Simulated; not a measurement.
## A geometry optimisation of C3H2OZn with B3LYP-D3(BJ)/def2-SVP

The starting geometry of this gas-phase singlet was optimised with GFN2-xTB.

```xyz
7

C    -1.6114   -2.9016    0.6362
C    -1.0999   -0.4760    1.1720
C    -1.6696   -1.6508    0.9475
O    -1.6659   -4.0828    0.7382
Zn   -2.8460   -2.2747   -1.1175
H    -1.6250    0.3003    1.7065
H    -0.1050   -0.2297    0.8225
```

**Question.** Predict what becomes of its bonds when it is optimised with B3LYP-D3(BJ)/def2-SVP.

**Answer.** It falls apart into C3H2O + Zn. Contacts that open: C1–Zn5 (2.23 → 3.58 Å).

The energy falls by 0.55 eV over 25 steps:

```
step  E − E(last) (eV)
   1             0.554
   4             0.161
   6             0.096
   9             0.075
  12             0.059
  14             0.047
  17             0.024
  20             0.001
  22             0.000
  25             0.000
```

Final geometry (Å):

```xyz
7

C    -1.1976   -3.1041    0.9203
C    -1.1537   -0.5997    1.0477
C    -1.5011   -1.8417    0.7069
O    -1.1248   -4.2688    0.9405
Zn   -3.6193   -1.3902   -1.0851
H    -1.6864    0.2634    0.6251
H    -0.3399   -0.3742    1.7499
```

No frequencies were run, so the end isn't proven a minimum. Run with an electronic-structure code, 3.1 min on 1 thread of Intel(R) Xeon(R) Processor @ 2.50GHz (Skylake/Cascade Lake), with other jobs on the host.
